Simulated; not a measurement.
Reactions of `C[Si](C)(F)[SeH]`.

Gas-phase electronic energies from the program, PBE0-D4/def2-TZVP geometries. CCSD(T)/CBS adds triple-zeta CCSD(T) − MP2 to the extrapolated MP2 energy (def2 sets, frozen cores). This one scheme is used for every species. Functionals use def2-TZVPP. B3LYP here is the variant with VWN-RPA as its local correlation; programs differ in this. def2 core potentials past Kr. For Cd, Ga, I, In, Se, Sn, Te outer-core shells are correlated without core-valence functions, which leaves a few kJ/mol of doubt a bond. Scalar relativity is left out up to krypton. Each species was taken in one conformer, which may not be the lowest.

```json
{"reaction": "`C[Si](C)(F)[SeH]` + `C=C([SeH])B[SiH3]` → `C[Si](C)([SeH])[SeH]` + `C=C(F)B[SiH3]`", "MP2/CBS(def2) (kJ/mol)": "111", "PBE-D4 (kJ/mol)": "88", "B3LYP-D4 (kJ/mol)": "97", "CCSD(T)/CBS(def2) (kJ/mol)": "105"}
{"reaction": "`C[Si](C)(F)[SeH]` + `[NH2][InH2]` → `C[NH][InH2]` + `C[SiH](F)[SeH]`", "MP2/CBS(def2) (kJ/mol)": "95", "PBE-D4 (kJ/mol)": "87", "B3LYP-D4 (kJ/mol)": "88", "CCSD(T)/CBS(def2) (kJ/mol)": "91"}
{"reaction": "`C[Si](C)(F)[SeH]` + `O[Si]1(Cl)CO1` → `CO[Si]1(Cl)CO1` + `C[SiH](F)[SeH]`", "MP2/CBS(def2) (kJ/mol)": "112", "PBE-D4 (kJ/mol)": "102", "B3LYP-D4 (kJ/mol)": "97", "CCSD(T)/CBS(def2) (kJ/mol)": "105"}
{"reaction": "`C[Si](C)(F)[SeH]` + BH₃ → `B[Si](C)(C)F` + H₂Se", "MP2/CBS(def2) (kJ/mol)": "108", "PBE-D4 (kJ/mol)": "84", "B3LYP-D4 (kJ/mol)": "91", "CCSD(T)/CBS(def2) (kJ/mol)": "95"}
{"reaction": "`C[Si](C)(F)[SeH]` + `[SiH3]C(Cl)[TeH]` → `C[Si](F)(Cl)[SeH]` + `CC([SiH3])[TeH]`", "MP2/CBS(def2) (kJ/mol)": "-133", "PBE-D4 (kJ/mol)": "-121", "B3LYP-D4 (kJ/mol)": "-124", "CCSD(T)/CBS(def2) (kJ/mol)": "-128"}
{"reaction": "`C[Si](C)(F)[SeH]` + `N=CI` → `C[Si](C)(F)I` + `N=C[SeH]`", "MP2/CBS(def2) (kJ/mol)": "-43", "PBE-D4 (kJ/mol)": "-39", "B3LYP-D4 (kJ/mol)": "-39", "CCSD(T)/CBS(def2) (kJ/mol)": "-40"}
{"reaction": "`C[Si](C)(F)[SeH]` + `C[O][Cd][NH2]` → `CO[Si](C)(F)[SeH]` + `[CH3][Cd][NH2]`", "MP2/CBS(def2) (kJ/mol)": "-100", "PBE-D4 (kJ/mol)": "-82", "B3LYP-D4 (kJ/mol)": "-90", "CCSD(T)/CBS(def2) (kJ/mol)": "-93"}
{"reaction": "`C[Si](C)(F)[SeH]` + `[NH2][GaH][AlH2]` → `C[Si](C)(F)[AlH2]` + `[NH2][GaH][SeH]`", "MP2/CBS(def2) (kJ/mol)": "4", "PBE-D4 (kJ/mol)": "1", "B3LYP-D4 (kJ/mol)": "1", "CCSD(T)/CBS(def2) (kJ/mol)": "2"}
{"reaction": "`C[Si](C)(F)[SeH]` + `N#[C][In]([F])[Cl]` → `[F][In]([Cl])[SeH]` + `C[Si](C)(F)C#N`", "MP2/CBS(def2) (kJ/mol)": "-75", "PBE-D4 (kJ/mol)": "-76", "B3LYP-D4 (kJ/mol)": "-81", "CCSD(T)/CBS(def2) (kJ/mol)": "-73"}
{"reaction": "`C[Si](C)(F)[SeH]` + `N#[C][SnH2][Cl]` → `C[Si](C)(F)C#N` + `[Cl][SnH2][SeH]`", "MP2/CBS(def2) (kJ/mol)": "-46", "PBE-D4 (kJ/mol)": "-47", "B3LYP-D4 (kJ/mol)": "-50", "CCSD(T)/CBS(def2) (kJ/mol)": "-45"}
```

Largest T1 diagnostic: 0.016, for `C[NH][InH2]`.

Wall times of runs on species here (3 to 13 atoms): PBE-D4/def2-TZVPP single point (29 runs), 0.65 to 8.6 s each on 2 to 4 threads, plus one NVIDIA H100 GPU for 3 of the runs; B3LYP-D4/def2-TZVPP single point (29 runs), 0.55 to 11 s each on 2 to 4 threads, plus one NVIDIA H100 GPU for 3 of the runs; PBE0-D4/def2-TZVP relaxation (29 runs), 2 s to 4.3 min each on 2 to 4 threads, plus one NVIDIA H100 GPU for 4 of the runs; PBE0-D4/def2-TZVP vibrational analysis (22 runs), 3.5 s to 5.4 min each on 2 to 4 threads, plus one NVIDIA H100 GPU for one of the runs. They ran on various AMD EPYC and Arm Neoverse processors (where recorded). Some hosts and some GPUs were shared, and the program was a development build.
